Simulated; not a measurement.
Kinetic energies: the exact non-interacting value of the Kohn-Sham orbitals and orbital-free approximations, in hartree. Species: No [Rn] 5f14 7s2; C2+ [He] 2s2; Mo31+ [Ne] 3s1; Lr3+ [Rn] 5f14. Calculated with a radial shooting solver on a logarithmic mesh with Libxc functionals: non-relativistic Kohn-Sham, exchange-only PBE, spin-polarised, spherical densities, point nucleus. Every spin shell is full or empty, so the densities are truly spherical. Functionals are evaluated on that one density, not self-consistently.

functional,No,C2+,Mo31+,Lr3+
exact,32788.0,36.3654,3239.08,33555.0
Thomas-Fermi,31392,32.548,3032.6,32132
von Weizsacker,10691,32.968,1797.8,10907
TF + vW,42084,65.516,4830.5,43038
TF + vW/9,32580,36.211,3232.4,33343
APBEK,32806,36.227,3256.9,33574
Perdew 92,32583,36.218,3232.8,33346
Thakkar,32514,36.294,3243.0,33274
PG1,36493,52.539,3975.0,37334
Ernzerhof,32640,36.930,3254.3,33405

Time and hardware: 4 timed runs behind this took 0.12 to 0.53 s of wall time each, on one thread (processor not recorded).
